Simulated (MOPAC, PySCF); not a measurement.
C₇H₁₈Sn, SMILES `C[CH2][Sn]([CH3])([CH2]C)[CH2]C`, neutral singlet in the gas phase. 

Cartesian coordinates (Å):
SMILES: C[CH2][Sn]([CH3])([CH2]C)[CH2]C
```xyz
26

C      2.2356    -2.1371    -1.2922
C      2.0432    -0.6186    -1.2767
Sn     0.3347     0.0191    -0.0706
C      0.6350    -0.6126     1.9931
C      0.1015     2.1955    -0.1051
C     -0.6892     2.7445     1.0852
C     -1.4835    -0.9367    -0.8243
C     -2.7597    -0.4725    -0.1184
H      2.3999    -2.5385    -0.2779
H      1.3546    -2.6562    -1.7058
H      3.1046    -2.4381    -1.9034
H      1.8915    -0.2301    -2.2977
H      2.9378    -0.1112    -0.8783
H      0.8112    -1.6976     2.0373
H      1.5024    -0.0963     2.4309
H     -0.2546    -0.3767     2.5957
H      1.1132     2.6329    -0.1387
H     -0.3849     2.4612    -1.0584
H     -1.7124     2.3358     1.1218
H     -0.7809     3.8443     1.0474
H     -0.2088     2.4920     2.0448
H     -1.3478    -2.0255    -0.7146
H     -1.5385    -0.7368    -1.9075
H     -3.6567    -0.9922    -0.4990
H     -2.7172    -0.6565     0.9683
H     -2.9310     0.6080    -0.2558
```
Charge 0, spin multiplicity 1.

All levels are single points at this geometry (B3LYP-D3(BJ)/def2-SVP); Pople sets use spherical d functions. Orbital energies aren't observables, and empty levels follow the basis.

```json
[
 {"level": "PBE-D3(BJ)/def2-TZVP in PySCF", "HOMO (eV)": "-5.86", "LUMO (eV)": "-0.27", "gap (eV)": "5.59", "dipole (D)": "0.28", "vertical IE, Delta-SCF (eV)": "–"},
 {"level": "TPSSh-D3(BJ)/def2-TZVP in PySCF", "HOMO (eV)": "-6.39", "LUMO (eV)": "0.27", "gap (eV)": "6.65", "dipole (D)": "0.29", "vertical IE, Delta-SCF (eV)": "8.44"},
 {"level": "B3LYP/6-311+G** (LANL2DZ on Sn) in PySCF", "HOMO (eV)": "-6.91", "LUMO (eV)": "-0.19", "gap (eV)": "6.71", "dipole (D)": "0.32", "vertical IE, Delta-SCF (eV)": "–"},
 {"level": "BP86/6-31G* (LANL2DZ on Sn) in PySCF", "HOMO (eV)": "-5.80", "LUMO (eV)": "0.65", "gap (eV)": "6.45", "dipole (D)": "0.21", "vertical IE, Delta-SCF (eV)": "–"},
 {"level": "PBE/6-31G* (LANL2DZ on Sn) in PySCF", "HOMO (eV)": "-5.69", "LUMO (eV)": "0.72", "gap (eV)": "6.41", "dipole (D)": "0.21", "vertical IE, Delta-SCF (eV)": "–"},
 {"level": "PM3 in MOPAC", "HOMO (eV)": "-10.05", "LUMO (eV)": "-0.04", "gap (eV)": "10.00", "dipole (D)": "0.07", "vertical IE, Delta-SCF (eV)": "–"}
]
```
